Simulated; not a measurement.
Ligand-field states of fac-[Mn(NCS)3(NH3)3]- (C₃H₉MnN₆S₃⁻) at its PBE-D4/def2-SVP geometry (relaxed as a doublet).

```xyz
22

Mn   -0.1203   -0.1759   -0.1152
N    -0.3377   -1.8421    0.8026
C    -0.2754   -2.6916    1.6510
S    -0.1810   -3.8361    2.8169
N     0.2301    1.7228   -0.9411
H     0.7258    2.4743   -0.4415
H    -0.7044    2.0805   -1.1962
H     0.7312    1.5517   -1.8277
N    -1.9326    0.1719   -0.6271
C    -2.9910    0.7193   -0.7867
S    -4.4253    1.4785   -0.9958
N     1.8697   -0.3530    0.5318
H     2.3775    0.4040    1.0103
H     2.4070   -0.6050   -0.3133
H     1.8868   -1.1811    1.1484
N     0.5932   -0.7922   -1.7818
C     1.3031   -0.9101   -2.7448
S     2.2806   -1.0574   -4.0489
N    -0.7292    0.6398    1.7217
H    -1.7016    0.9499    1.5651
H    -0.2298    1.4069    2.1930
H    -0.7767   -0.1551    2.3792
```

CASSCF(5,5) on the Mn 3d shell in def2-SVP, averaged with equal weights over 1 sextet and 12 quartets and 9 doublets, then SC-NEVPT2; no spin–orbit coupling. The space holds no ligand orbitals and no second d shell, so covalent complexes are described poorly.

Question: Estimate the states' energies above the lowest.

Answer: 
| state | CASSCF (cm⁻¹) | NEVPT2 (cm⁻¹) |
| --- | --- | --- |
| sextet 1 | 0 | 0 |
| quartet 1 | 16223 | 10534 |
| quartet 2 | 16682 | 11020 |
| quartet 3 | 16693 | 11031 |
| quartet 4 | 22948 | 17124 |
| quartet 5 | 22955 | 17138 |
| quartet 6 | 23066 | 17046 |
| quartet 7 | 29434 | 26635 |
| quartet 8 | 29492 | 26622 |
| quartet 9 | 29495 | 26626 |
| quartet 10 | 32683 | 28270 |
| quartet 11 | 33209 | 28659 |
| quartet 12 | 33217 | 28666 |
| doublet 1 | 17574 | 8344 |
| doublet 2 | 18798 | 9614 |
| doublet 3 | 18804 | 9625 |
| doublet 4 | 29734 | 23644 |
| doublet 5 | 30263 | 24180 |
| doublet 6 | 30558 | 24516 |
| doublet 7 | 30566 | 24525 |
| doublet 8 | 31770 | 25417 |
| doublet 9 | 31773 | 25425 |
The lowest NEVPT2 state is a sextet. Run time 4.6 min (2 threads of AMD EPYC 7R13 on a shared host and a share (18 GiB) of an NVIDIA H100 80GB HBM3), peak host memory 2 GiB.
